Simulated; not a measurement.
Input (CCSD(T)/STO-3G):

Input:
```yaml
crystal:
  periodic: [false, false, false]
  atoms:
    - {symbol: C, position_ang: [-0.00000000, -0.00000000, -1.56301822]}
    - {symbol: Br, position_ang: [0.00000000, 0.00000000, 0.26794598]}
basis:
  gaussian:
    orbitals: STO-3G
magnetization: {spin_polarized: true, initial_magnetization: 1}
correlation: {method: ccsd_t, electrons: outside_noble_gas}
```

Output:

```
WARN dft: RAYON_NUM_THREADS=1 ignored (pool sized by the plan → 1); use --threads N
Functional definition: HF
integrals: 0.00 GiB planned
240 factors; integrals over basis functions are off by at most 1.8e-5 eV
mean field: 0.06 GiB planned
mean field evaluation 1: about -70256.9188 eV, gradient 6.1e0 eV
mean field evaluation 2: about -70256.9419 eV, gradient 6.1e0 eV
mean field evaluation 4: about -70257.3504 eV, gradient 8.1e-1 eV
mean field evaluation 8: about -70257.3661 eV, gradient 7.0e-7 eV
mean field evaluation 16: about -70257.3678 eV, gradient 2.0e-5 eV
mean field evaluation 32: about -70257.3661 eV, gradient 6.2e-5 eV
mean field evaluation 64: about -70244.5014 eV, gradient 1.7e1 eV
mean field evaluation 96: about -70257.3617 eV, gradient 1.7e-1 eV
mean field evaluation 128: about -70253.7783 eV, gradient 4.0e0 eV
mean field evaluation 160: about -70246.1542 eV, gradient 2.5e1 eV
mean field evaluation 192: about -70253.7642 eV, gradient 2.5e0 eV
mean field evaluation 224: about -70254.1613 eV, gradient 8.4e-1 eV
mean field evaluation 256: about -70257.3670 eV, gradient 1.7e-1 eV
mean field evaluation 288: about -70253.9874 eV, gradient 2.8e0 eV
mean field evaluation 320: about -70253.4016 eV, gradient 7.1e0 eV
mean field evaluation 352: about -70257.3661 eV, gradient 1.1e-3 eV
mean field evaluation 384: about -70253.8575 eV, gradient 3.5e0 eV
mean field evaluation 416: about -70257.3637 eV, gradient 3.8e-1 eV
mean field -70257.36777724 eV, -2581.9106436592 hartree, gradient 1.7e-6 eV, S^2 0.801224; 13 other end points of the search recorded, 0 dependent functions left out
determinant -70257.36777724 eV, -2581.9106436592 hartree, with singles and doubles -70258.83573525 eV, -2581.9645901212 hartree
determinant -70254.17776389 eV, -2581.7934128308 hartree, with singles and doubles -70257.74139654 eV, -2581.9243739151 hartree
determinant -70254.11111938 eV, -2581.7909636903 hartree, with singles and doubles -70257.00650111 eV, -2581.8973670064 hartree
determinant -70252.32293761 eV, -2581.7252492223 hartree, with singles and doubles -70253.55713896 eV, -2581.7706052853 hartree
determinant -70257.36613533 eV, -2581.9105833202 hartree, with singles and doubles -70258.84012450 eV, -2581.9647514230 hartree
determinant -70257.36777724 eV, -2581.9106436592 hartree, with singles and doubles -70258.83941407 eV, -2581.9647253151 hartree
determinant -70257.36613533 eV, -2581.9105833202 hartree, with singles and doubles -70258.83943295 eV, -2581.9647260091 hartree
15 core orbitals not correlated
reference -70257.36613533 eV, -2581.9105833202 hartree; 6, 5 occupied and 2, 3 virtual orbitals, 240 factors
second order -1.02495339 eV of doubles, -0.00000000 eV of singles
coupled cluster: 0.04 GiB planned
cycle   1  -1.47329724 eV  change    3.8e-7 eV  update   2.8e-6
perturbative correction -0.07619368 eV, -0.0028000660 hartree
Total energy: -70258.91562624 eV, -2581.9675260610 hartree
```
